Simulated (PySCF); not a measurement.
# Ionisation energy of Ra⁷¹⁺ by level of theory

Ra⁷¹⁺ [Ne] 3s2 3p5 (2P) → Ra⁷²⁺ [Ne] 3s2 3p4 (3P), as a difference of total energies. All numbers are calculated (PySCF 2.14, the spin-free X2C one-electron Hamiltonian (Gaussian nucleus), in an uncontracted even-tempered set (17 s from 23 bohr⁻², ratio 2.5; 13 p from 30 bohr⁻², ratio 2.5; 4 d from 120 bohr⁻², ratio 2.7; 4 f from 180 bohr⁻², ratio 2.7)). Correlated levels: outer shells: 1s2 frozen; virtual orbitals above 40 to 60 times the deepest correlated orbital energy dropped. The calculations carry no spin-orbit coupling.

| method | ionisation energy (eV) |
| --- | --- |
| UHF | 9128.2 |
| LDA | 9129.5 |
| PBE | 9131.1 |
| PBE0 | 9130.9 |
| r2SCAN | 9131.8 |
| MN15 | 9144.3 |
| TPSSh | 9131.3 |
| MP2 (outer shells) | 9129.5 |
| SCS-MP2 (outer shells) | 9129.4 |

Spin-orbit coupling is strong in these open shells (close to jj coupling). The scalar numbers leave it out and a first-order estimate fails, so it can dominate the gap to the real levels.

Breit and QED terms and the two-electron picture change are absent.

For comparison: 8880 ± 60 eV (theoretical estimate listed by NIST; NIST Atomic Spectra Database, ionization energies).
